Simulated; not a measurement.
Reaction (cleavage of the Al–Si bond): `[AlH2][O][SiH2][AlH2]` + `C/C=C/N` → `C/C=C\[NH][AlH2]` + `[AlH2][O][SiH3]`

Calculated with an electronic-structure code (gas phase, PBE0-D4/def2-TZVP geometries, no zero-point term in ΔE). CBS: MP2 limit from def2 TZ/QZ plus the TZ coupled-cluster correction, frozen cores. Double bonds are as drawn, so ΔE can hold a change between cis and trans. DFT in def2-TZVPP. B3LYP here is the variant with VWN-RPA as its local correlation; programs differ in this. One conformer a species, not always the lowest.

`[AlH2][O][SiH2][AlH2]`:

Cartesian coordinates in Å:
```
Al -1.470 -1.858 0.913
O -0.185 -0.957 0.312
Si 1.072 -0.086 -0.264
Al 0.430 2.246 -0.744
H -1.718 -1.847 2.473
H -2.362 -2.658 -0.117
H 1.609 -0.745 -1.495
H 2.195 -0.126 0.725
H 1.494 3.287 -1.306
H -1.064 2.743 -0.498
```

`C/C=C/N`:

Z-matrix (Å, degrees):
```
C
C 1 1.491
H 1 1.095 2 111.8
H 1 1.093 2 111.1 3 120.3
H 1 1.096 2 111.9 3 -119.6
C 2 1.332 1 123.9 3 -122.5
H 2 1.089 1 117.3 3 58.7
N 6 1.389 2 126.6 1 -174.5
H 6 1.088 2 119.6 1 1.1
H 8 1.009 6 114.6 2 -16.9
H 8 1.007 6 114.7 2 -147.8
```

`C/C=C\[NH][AlH2]`:

Cartesian coordinates in Å:
```
C -1.792 0.530 -0.905
C -0.616 -0.308 -1.296
C 0.450 -0.502 -0.514
N 0.631 0.029 0.753
Al 2.020 -0.183 1.853
H -2.545 0.548 -1.694
H -1.510 1.572 -0.708
H -2.285 0.154 0.000
H -0.620 -0.788 -2.267
H 1.269 -1.124 -0.864
H -0.150 0.601 1.046
H 3.214 -1.087 1.349
H 1.933 0.556 3.247
```

`[AlH2][O][SiH3]`:

```xyz
8

Al    1.674   -0.785    0.279
O     0.162   -0.094    0.023
Si   -1.285    0.601   -0.215
H     2.268   -1.706   -0.857
H     2.411   -0.474    1.640
H    -2.362   -0.283    0.305
H    -1.514    0.833   -1.666
H    -1.354    1.908    0.491
```

Task: Is it downhill or uphill in electronic energy at CCSD(T)/CBS, and by how much? (Best estimate.)

Result: Computed: Downhill: ΔE = -1.24 eV.

Task: What do these levels give: PBE-D4, r2SCAN-D4, PBE0-D4, B3LYP-D4, ωB97X-V, ωB97M-V, B2PLYP, PBE, CCSD/def2-TZVPP, CCSD(T)/def2-TZVPP, MP2/def2-QZVPP, CCSD/CBS(def2)? (Best estimate.)

Result: The calculation gave: PBE-D4 -1.03, r2SCAN-D4 -1.20, PBE0-D4 -1.06, B3LYP-D4 -1.22, ωB97X-V -1.18, ωB97M-V -1.26, B2PLYP -1.27, PBE -1.01, CCSD/def2-TZVPP -1.24, CCSD(T)/def2-TZVPP -1.25, MP2/def2-QZVPP -1.37, CCSD/CBS(def2) -1.23 eV.

Largest T1 diagnostic among the species: 0.013.

From PBE to PBE0 (25 % exact exchange), in def2-TZVPP and without D4, ΔE moves by −0.04 eV.

Wall times of runs on species here (8 to 13 atoms): PBE-D4/def2-TZVPP single point (4 runs), 0.85 to 3.6 s each; B3LYP-D4/def2-TZVPP single point (4 runs), 1.1 to 7 s each; wB97X-V/def2-TZVPP single point (4 runs), 2 to 12 s each; wB97M-V/def2-TZVPP single point (4 runs), 2.6 to 18 s each; MP2/def2-QZVPP single point (4 runs), 4.2 to 44 s each; CCSD(T)/def2-TZVPP single point (4 runs), 6 s to 6.9 min each. They ran on 2 to 4 threads of various Arm Neoverse and Intel Xeon processors. The hosts were shared, and the program was a development build.
